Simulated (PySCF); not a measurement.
Input for PySCF:
```python
from pyscf import gto, scf, dft

mol = gto.M(
    atom='''
C     0.27236014   -1.00195734    0.56516932
C     1.19099687   -0.19044326   -0.01759859
N     0.51940717    0.85249222   -0.56329251
C    -0.75970702    0.68408123   -0.32290162
N    -0.96357796   -0.45087572    0.37351811
H     2.25307636   -0.28200407   -0.07977545
H    -1.53106846    1.35703366   -0.63791490
H    -1.83471236   -0.83642890    0.69809648
''',
    basis='6-31g**',
    spin=1,
    verbose=4,
)

mf = dft.UKS(mol)
mf.xc = 'pbe'
mf = mf.density_fit(auxbasis='def2-universal-jkfit')
mf.kernel()
```

Q: Predict the <S^2> from DF-PBE/6-31G** (PySCF).

A: 0.756

Q: Predict the nuclear repulsion energy from DF-PBE/6-31G**.

A: 155.8886 Eh

Q: Predict the HOMO energy from DF-PBE/6-31G**.

A: -5.30 eV

Q: Estimate the dipole moment that DF-PBE/6-31G** returns for this input.

A: 2.93 D

Q: What is the computed Mulliken (on the basis functions themselves) charges in atom order (DF-PBE/6-31G**)?

A: C1 0.08, C2 -0.02, N3 -0.36, C4 0.20, N5 -0.43, H6 0.11, H7 0.13, H8 0.28

Q: What is the computed number of basis functions (DF-PBE/6-31G**)?

A: 85

These values belong to the state on which the SCF converged, which isn't shown to be the lowest.
